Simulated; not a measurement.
C2H8OSi2 can be A, `O[Si@H]1C[C@@H]1[SiH3]`, or B, `C=CO[SiH2][SiH3]`.

Computed with an electronic-structure code on PBE0-D4/def2-TZVP structures; ΔE is electronic, products minus reactants. CBS: MP2 limit from def2 TZ/QZ plus the TZ coupled-cluster correction, frozen cores. DFT in def2-TZVPP. B3LYP here is the variant with VWN-RPA as its local correlation; programs differ in this. Each species was taken in one conformer, which may not be the lowest.

(1) Which is lower in electronic energy at CCSD(T)/CBS, and by how much? (Best estimate.)

(2) Give E(B) − E(A) in kcal/mol with MP2/def2-TZVPP, ωB97M-V, PBE-D4, B3LYP-D4, CCSD(T)/def2-TZVPP, CCSD/def2-TZVPP, B2PLYP. (Best estimate.)

Largest T1 diagnostic: 0.013.

## Answers

(1) The calculation gave: A, by 12.0 kcal/mol.

(2) Computed: MP2/def2-TZVPP 16.4, ωB97M-V 13.3, PBE-D4 9.6, B3LYP-D4 6.7, CCSD(T)/def2-TZVPP 10.8, CCSD/def2-TZVPP 10.4, B2PLYP 9.1. None reverses the order clearly.

The D4 term adds +1.0 kcal/mol with B3LYP and +0.4 kcal/mol with PBE0; it sums over pairs of atoms, weighted by their polarisabilities, and B3LYP, whose exchange is more repulsive, gets the larger term. In def2-TZVPP, CCSD(T) changes the Hartree–Fock value by +7.5 kcal/mol (the triples alone add +0.3 kcal/mol) and MP2 changes it by +13.1 kcal/mol.

Wall-clock times of runs on species here (13 atoms): PBE-D4/def2-TZVPP single point (2 runs), 3.3 to 3.9 s each; B3LYP-D4/def2-TZVPP single point (2 runs), 6.5 to 8.5 s each; PBE0-D4/def2-TZVP relaxation (2 runs), 49 to 73 s each; CCSD(T)/def2-TZVPP single point (2 runs), 4 to 4.9 min each. They ran on 4 threads of Arm Neoverse V1. The hosts were shared, so the times are rough. The program was a development build.
